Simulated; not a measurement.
def2 core potentials replace the inner electrons of Sn. The geometry has C4v symmetry (within 0.05 Å) and had no frequency check at the DFT level, so a distortion to lower symmetry isn't ruled out.

B3LYP has the VWN-RPA correlation part, as in Gaussian. 

Z-matrix (Å, degrees):
```
Sn
N 1 2.3124
C 2 1.3796 1 123.27
N 3 1.3329 2 127.85 1 -27.37
C 4 1.3329 3 124.28 2 -6.20
N 5 1.3796 4 127.85 3 6.26
C 6 1.3796 5 109.32 4 -174.92
N 7 1.3329 6 127.85 5 174.92
C 8 1.3329 7 124.27 6 -6.26
C 2 1.3796 3 109.32 4 174.89
N 10 1.3329 2 127.85 3 -174.89
C 11 1.3329 10 124.28 2 6.19
N 9 1.3796 8 127.85 7 6.20
C 13 1.3796 9 109.32 8 -174.89
N 14 1.3329 13 127.85 9 174.89
C 15 1.3329 14 124.28 13 -6.20
N 16 1.3796 15 127.85 14 6.26
C 16 1.4653 15 123.24 14 -170.15
C 18 1.4021 16 132.33 15 -2.47
H 19 1.0998 18 120.36 16 -1.19
C 19 1.4031 20 122.01 18 179.87
H 21 1.1006 19 119.61 20 -0.51
C 21 1.4153 22 119.17 19 -179.83
H 23 1.1006 21 119.18 22 0.00
C 23 1.4031 24 119.61 21 -179.83
H 25 1.0998 23 122.01 24 0.51
C 25 1.4021 26 120.36 23 179.87
C 5 1.4653 4 123.24 3 -170.16
C 28 1.4021 5 132.33 4 -2.48
H 29 1.0998 28 120.36 5 -1.19
C 29 1.4031 30 122.01 28 179.87
H 31 1.1006 29 119.61 30 -0.51
C 31 1.4153 32 119.18 29 -179.83
H 33 1.1006 31 119.18 32 0.00
C 33 1.4031 34 119.61 31 -179.83
H 35 1.0998 33 122.01 34 0.51
C 35 1.4021 36 120.36 33 179.87
C 14 1.4653 15 123.25 16 170.20
C 38 1.4021 14 132.33 15 2.51
H 39 1.0998 38 120.36 14 1.17
C 39 1.4031 40 122.01 38 -179.86
H 41 1.1006 39 119.61 40 0.52
C 41 1.4153 42 119.18 39 179.84
H 43 1.1006 41 119.18 42 -0.01
C 43 1.4031 44 119.61 41 179.84
H 45 1.0998 43 122.01 44 -0.50
C 45 1.4021 46 120.36 43 -179.86
C 3 1.4653 4 123.25 5 170.20
C 48 1.4021 3 132.33 4 2.51
H 49 1.0998 48 120.36 3 1.18
C 49 1.4031 50 122.01 48 -179.86
H 51 1.1006 49 119.61 50 0.51
C 51 1.4153 52 119.17 49 179.84
H 53 1.1006 51 119.18 52 0.00
C 53 1.4031 54 119.61 51 179.84
H 55 1.0998 53 122.01 54 -0.51
C 55 1.4021 56 120.36 53 -179.86
```
Charge 0, spin multiplicity 1.

Predict the total energy, vertical electron affinity (Delta-SCF), charge on the central atom (Mulliken), dipole moment, vertical ionisation energy (Delta-SCF), HOMO–LUMO gap, HOMO and LUMO from B3LYP-D3(BJ)/def2-SVP // PBE-D3(BJ)/def2-SVP run with an electronic-structure code.


```json
{
 "total_energy": "-1880.5392 Ha",
 "vertical electron affinity (Delta-SCF)": "2.02 eV",
 "charge on the central atom (Mulliken)": "0.78 e",
 "dipole_moment": "0.35 D",
 "vertical ionisation energy (Delta-SCF)": "6.25 eV",
 "HOMO–LUMO gap": "2.09 eV",
 "HOMO": "-5.20 eV",
 "LUMO": "-3.10 eV"
}
```
